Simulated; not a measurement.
C10H7F3O2 (`O=C(/C=C(\O)c1ccccc1)C(F)(F)F`). Charge 0, multiplicity 1. The structure was optimised at the PBE0-D4/def2-TZVP level. It is one conformer, not always the lowest.

```xyz
22

O    -2.592    2.588   -1.603
C    -2.324    1.437   -1.350
C    -1.079    1.075   -0.701
C    -0.560   -0.125   -0.359
O    -1.154   -1.277   -0.686
C     0.720   -0.234    0.360
C     1.073    0.689    1.344
C     2.275    0.566    2.018
C     3.140   -0.477    1.719
C     2.798   -1.399    0.742
C     1.594   -1.282    0.069
C    -3.381    0.366   -1.731
F    -4.462    0.943   -2.233
F    -3.759   -0.345   -0.663
F    -2.905   -0.477   -2.653
H    -0.473    1.944   -0.479
H    -0.743   -1.999   -0.199
H     0.386    1.489    1.594
H     2.534    1.283    2.788
H     4.081   -0.571    2.248
H     3.476   -2.208    0.495
H     1.354   -1.986   -0.722
```

Question: What is the dipole moment at B3LYP/def2-TZVPP? (Estimate.)

Answer: The calculation gave: 7.37 D, with components (5.64, -3.23, 3.47) D in this frame, pointing from negative to positive charge.

Question: And with PBE, r2SCAN, ωB97M-V? (Estimate.)

Answer: Computed: PBE 7.16 D, r2SCAN 7.38 D, ωB97M-V 7.18 D.

Question: Give the Mulliken charges with B3LYP, PBE, ωB97M-V in def2-TZVPP. (Estimate.)

Answer: The calculation gave: 
| atom | B3LYP | PBE | ωB97M-V |
| --- | --- | --- | --- |
| O1 | -0.27 | -0.23 | -0.27 |
| C2 | 0.12 | 0.06 | 0.13 |
| C3 | -0.26 | -0.23 | -0.25 |
| C4 | 0.29 | 0.26 | 0.30 |
| O5 | -0.25 | -0.20 | -0.24 |
| C6 | 0.04 | 0.07 | 0.04 |
| C7 | -0.17 | -0.17 | -0.15 |
| C8 | -0.12 | -0.11 | -0.12 |
| C9 | -0.11 | -0.10 | -0.10 |
| C10 | -0.13 | -0.12 | -0.13 |
| C11 | -0.19 | -0.18 | -0.19 |
| C12 | 0.52 | 0.40 | 0.47 |
| F13 | -0.15 | -0.11 | -0.14 |
| F14 | -0.18 | -0.14 | -0.16 |
| F15 | -0.18 | -0.13 | -0.16 |
| H16 | 0.12 | 0.10 | 0.11 |
| H17 | 0.20 | 0.19 | 0.19 |
| H18 | 0.15 | 0.13 | 0.15 |
| H19 | 0.14 | 0.12 | 0.13 |
| H20 | 0.14 | 0.12 | 0.13 |
| H21 | 0.14 | 0.12 | 0.13 |
| H22 | 0.15 | 0.13 | 0.15 |

B3LYP here is the variant with VWN-RPA as its local correlation; programs differ in this.

Wall-clock times of runs on this molecule (22 atoms): PBE0-D4/def2-TZVPP single point, 2.2 s; B97M-V/def2-TZVPP single point, 3.2 s; wB97M-V/def2-TZVPP single point, 3.9 s; PBE0-D4/def2-TZVP relaxation, 14 s. They ran on one NVIDIA H100 GPU, with 11 threads of AMD EPYC 7R13. The hosts were shared with other jobs. The program was a development build.
